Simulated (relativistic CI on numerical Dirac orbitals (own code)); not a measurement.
**Lr⁵⁵⁺: q coefficients and field-shift factors**

Computed by Dirac-Coulomb-Breit CI, KLI orbitals optimised for each configuration, derivatives by finite differences, unscaled Slater integrals, QED left out (own radial code, finite nucleus).

CI space (outside the closed core [Ar] 3d10): 4s2.4p6.4d10.4f2, 4s2.4p6.4d9.4f3, 4s2.4p5.4d10.4f3, 4s2.4p6.4d10.4f.5s, 4s2.4p6.4d10.4f.5p, 4s.4p6.4d10.4f3, 4s2.4p6.4d10.5s2, 4s2.4p6.4d9.4f2.5s. Levels of other configurations are missing.

With x = (α/α₀)² − 1 an excitation energy changes as ω = ω₀ + qx; K = 2q/ω₀ is the relative enhancement. Terms are leading LS components, so labels can repeat. The field-shift factor is F = δν/δ⟨r²⟩ for the transition from the lowest level.

Lowest level 4s2.4p6.4d10.4f2 3H_4.

| Level | ω₀ (cm⁻¹) | q (cm⁻¹) | K | F (GHz/fm²) |
| --- | --- | --- | --- | --- |
| 4s2.4p6.4d10.4f2 3F_2 | 46303 | 5785 | 0.25 | 2.31 |
| 4s2.4p6.4d10.4f2 3P_0 | 169523 | 14860 | 0.175 | 8.54 |
| 4s2.4p6.4d10.4f2 3H_5 | 224971 | 216200 | 1.92 | 43.3 |
| 4s2.4p6.4d10.4f2 1G_4 | 248098 | 216100 | 1.74 | 44.1 |
| 4s2.4p6.4d10.4f2 3F_3 | 251828 | 218600 | 1.74 | 44.5 |
| 4s2.4p6.4d10.4f2 1I_6 | 306373 | 223700 | 1.46 | 47.8 |
| 4s2.4p6.4d10.4f2 3P_2 | 311600 | 216800 | 1.39 | 46.4 |
| 4s2.4p6.4d10.4f2 3P_1 | 346030 | 221500 | 1.28 | 48.1 |
| 4s2.4p6.4d10.4f2 3H_6 | 480490 | 421200 | 1.75 | 86.1 |
| 4s2.4p6.4d10.4f2 3F_4 | 484994 | 434500 | 1.79 | 88.2 |
| 4s2.4p6.4d10.4f2 1D_2 | 553390 | 433800 | 1.57 | 90.4 |
| 4s2.4p6.4d10.4f2 1S_0 | 680820 | 426900 | 1.25 | 94.3 |
| 4s2.4p6.4d9.4f3 5H°_4 | 2792482 | 30990 | 0.0222 | 237 |
| 4s2.4p6.4d9.4f3 5H°_3 | 2801240 | 43750 | 0.0312 | 239 |
| 4s2.4p6.4d9.4f3 5G°_2 | 2810583 | 42080 | 0.0299 | 237 |
| 4s2.4p6.4d9.4f3 3H°_5 | 2818929 | 29770 | 0.0211 | 238 |
| 4s2.4p6.4d9.4f3 3L°_7 | 2840582 | 22950 | 0.0162 | 238 |
| 4s2.4p6.4d9.4f3 3K°_6 | 2841207 | 24510 | 0.0173 | 238 |
| 4s2.4p6.4d9.4f3 3D°_2 | 2846864 | 36850 | 0.0259 | 239 |
| 4s2.4p6.4d9.4f3 3P°_1 | 2864763 | 41790 | 0.0292 | 240 |
| 4s2.4p6.4d9.4f3 3G°_4 | 2884124 | 34430 | 0.0239 | 241 |
| 4s2.4p6.4d9.4f3 3F°_3 | 2901598 | 37570 | 0.0259 | 240 |
| 4s2.4p6.4d9.4f3 5D°_0 | 2921511 | 56060 | 0.0384 | 245 |

At this charge energies of transitions that change n are usually good to better than 1 %, and those within a shell (Δn = 0) to a few per cent.
